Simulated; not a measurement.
Molecular dynamics of ClH$_{6}$MgNO

The input (input.yaml):

```yaml
crystal:
  periodic: [false, false, false]
  atoms:
    - { symbol: Mg, position_ang: [-0.928611, 0.153059, -0.633922] }
    - { symbol: H, position_ang: [-0.899946, 1.745165, -0.251395] }
    - { symbol: Cl, position_ang: [-1.038969, -0.872175, -2.499006] }
    - { symbol: H, position_ang: [0.633849, -0.353709, 0.721814] }
    - { symbol: "N", position_ang: [-0.275225, -0.987495, 0.841563] }
    - { symbol: H, position_ang: [0.336494, 1.52194, -0.018307] }
    - { symbol: O, position_ang: [1.191338, 0.864418, 0.122222] }
    - { symbol: H, position_ang: [-0.602856, -0.922206, 1.832327] }
    - { symbol: H, position_ang: [-0.037722, -1.993224, 0.68238] }
    - { symbol: H, position_ang: [1.621746, 0.844228, -0.797676] }
basis:
  gaussian: { orbitals: STO-3G }
hamiltonian:
  xc: r2scan
  dispersion: d4
md:
  timestep: 0.5
  n_steps: 200
  ensemble: nve
  temperature: 300.0
  initial_velocities: maxwell_boltzmann
  seed: 10085
```

Command:

```bash
$ dft run input.yaml --threads 1 --pin off --max-ram 2048MiB --backend cpu --events-out ev --progress --plain --runs-dir out
```

It starts at the highest image of a converged band. Of that band: A structure lower than the last end lies on the path between it and the top, so the climb from that side starts below the end, which may itself be a saddle point or a shallow side well. A vibrational analysis at the climbing image gives one clearly imaginary mode, 320i cm⁻¹: a first-order saddle point.

Output, in part (step lines, the closing report, with atoms numbered from 0):

```
md step     0: t =     0.00 fs  T =   300.0 K  F+E_penalty+E_count = -21349.06703203 eV  E_kin = 0.310224 eV  conserved = -21348.75680803 eV  (19 SCF iters)
[... lines left out ...]
Total energy: -21348.93487346 eV, -784.5588857717 hartree
Atom 0 at    -1.309510     0.065851    -0.509330 Å, force     0.658908     0.647195    -0.427543 eV/Å
Atom 1 at    -0.906384     1.656157    -0.291431 Å, force    -0.035651    -0.475728     0.044086 eV/Å
Atom 2 at    -0.849455    -0.774585    -2.440612 Å, force    -0.251093    -0.092631     0.231945 eV/Å
Atom 3 at     0.638304    -0.299462     0.537551 Å, force     0.316146     0.246320    -0.332902 eV/Å
Atom 4 at    -0.279593    -0.906335     0.849371 Å, force    -0.262883     0.268610    -0.626640 eV/Å
Atom 5 at     0.439105     1.345251    -0.271190 Å, force     0.560251    -0.460499     0.395018 eV/Å
Atom 6 at     1.353841     0.734705    -0.155585 Å, force    -1.322383     0.637543     0.451113 eV/Å
Atom 7 at    -0.447784    -0.808131     1.862467 Å, force     0.007411     0.204699     0.698534 eV/Å
Atom 8 at    -0.099937    -1.915100     0.705498 Å, force     0.226820    -0.518062    -0.136482 eV/Å
Atom 9 at     1.429023     0.465167    -1.130719 Å, force     0.102473    -0.457447    -0.297129 eV/Å
Dipole moment:    -0.358854    -0.185581     1.137222 e Å
```

The steps, from the saved trajectory:

```
time (fs)  T (K)  potential energy less start (eV)  conserved less start (meV/atom)
        0    300                             0.000                             0.00
        3    172                             0.134                             0.16
        6    176                             0.129                             0.07
        9    159                             0.147                             0.11
       12    161                             0.145                             0.09
       15    142                             0.165                             0.14
       18    238                             0.065                             0.03
       21    176                             0.130                             0.15
       24    184                             0.121                             0.08
       27    167                             0.139                             0.10
       30    163                             0.143                             0.11
       33    179                             0.126                             0.09
       36    176                             0.129                             0.10
       39    172                             0.134                             0.11
       42    185                             0.119                             0.08
       45    144                             0.162                             0.10
       48    138                             0.169                             0.13
       51    188                             0.117                             0.06
       54    137                             0.170                             0.13
       57    177                             0.129                             0.10
       60    217                             0.087                             0.09
       63    196                             0.109                             0.10
       66    145                             0.162                             0.13
       69    163                             0.142                             0.07
       72    159                             0.147                             0.12
       75    163                             0.142                             0.10
       78    150                             0.156                             0.11
       81    205                             0.099                             0.09
       84    158                             0.148                             0.11
       87    135                             0.172                             0.11
       90    174                             0.131                             0.11
       93    157                             0.149                             0.09
       96    139                             0.168                             0.10
       99    172                             0.134                             0.11
```

All steps were run. The conserved energy stayed within 0.17 meV per atom of its start (net change 0.09 meV per atom), so the integration is sound. A run of 0.1 ps of so small a system gives no equilibrium averages. The orbitals stay closed-shell, which can raise the energy where a bond breaks towards radicals; this wasn't checked here. Limits of this set-up: minimal basis.

Between its relaxed ends the band would form Mg1–H4, Mg1–O7, H2–H6 and break Mg1–H2, H6–O7. These pairs go: Mg1–H4 2.13 → 2.24 Å, Mg1–O7 2.36 → 2.77 Å, H2–H6 1.28 → 1.38 Å, Mg1–H2 1.64 → 1.65 Å, H6–O7 1.09 → 1.11 Å. In the last frame they stand as before the step (other bonds may differ from the relaxed reactants and products). These pairs come and go: their bonding changes 8 times, last at 96 of 100 fs, so the outcome isn't settled. It ends as ClH4MgN + H2O. Pairs count as bonded within 1.25 times the sum of covalent radii (0.12 Å more for H–H).

Last frame:

```xyz
10
Properties=species:S:1:pos:R:3
Mg -1.310 0.066 -0.509
H -0.906 1.656 -0.291
Cl -0.850 -0.775 -2.441
H 0.638 -0.299 0.538
N -0.280 -0.906 0.849
H 0.439 1.345 -0.271
O 1.354 0.735 -0.156
H -0.448 -0.808 1.863
H -0.100 -1.915 0.706
H 1.429 0.465 -1.131
```

Run time: 10 min on 1 thread of Intel(R) Xeon(R) Processor @ 2.70GHz, on a shared host, peak memory 0.13 GiB.
